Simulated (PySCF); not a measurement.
Highest harmonic wavenumber (cm⁻¹) of eight boron compounds: PBE-D3(BJ) beside PBE0-D3(BJ), computed with PySCF for isolated molecules in the bases named; differences from unrounded values. The eight are the first of their class met in an unordered collection, after screening for sound electronic states; none was chosen by its value. Each level has its own optimised geometry.

```
molecule                                                                                                                            basis  PBE0-D3(BJ)  PBE-D3(BJ)  difference
-------------------------------------------------------------------------------------------------------------------------------  --------  -----------  ----------  ----------
C3H5BO3, SMILES OB(O)C1=COC1                                                                                                     def2-SVP         3957        3788        -169
B(Me)2(OMe) (C3H9BO), SMILES COB(C)C                                                                                             def2-SVP         3170        3080         -90
2-hydroxy-3H-oxaborole (C3H5BO2), SMILES O1C=CCB1O                                                                               def2-SVP         3945        3779        -167
B(CCH)(Cl)(OMe) (C3H4BClO), SMILES C#CB(Cl)OC                                                                                    def2-SVP         3479        3396         -84
B(H)(OAc)(OH) (C₂H₅BO₃), SMILES CC(=O)OBO                                                                                        def2-SVP         3877        3699        -178
B(Cl)(OH)(OEt) (C2H6BClO2), SMILES CCOB(O)Cl                                                                                     def2-SVP         3930        3763        -167
C2H8BNO, SMILES CNBOC                                                                                                            def2-SVP         3641        3513        -129
B(Me)2(OH)(NH3) (C2H10BNO), SMILES CB(C)O.N (of its parts, which are bonded in the computed structure), neutral, multiplicity 1  def2-SVP         3935        3758        -177
```

PBE-D3(BJ) lies below PBE0-D3(BJ) in 8 and above it in 0 of the eight; the mean signed difference is -145 and the largest -178 cm⁻¹.
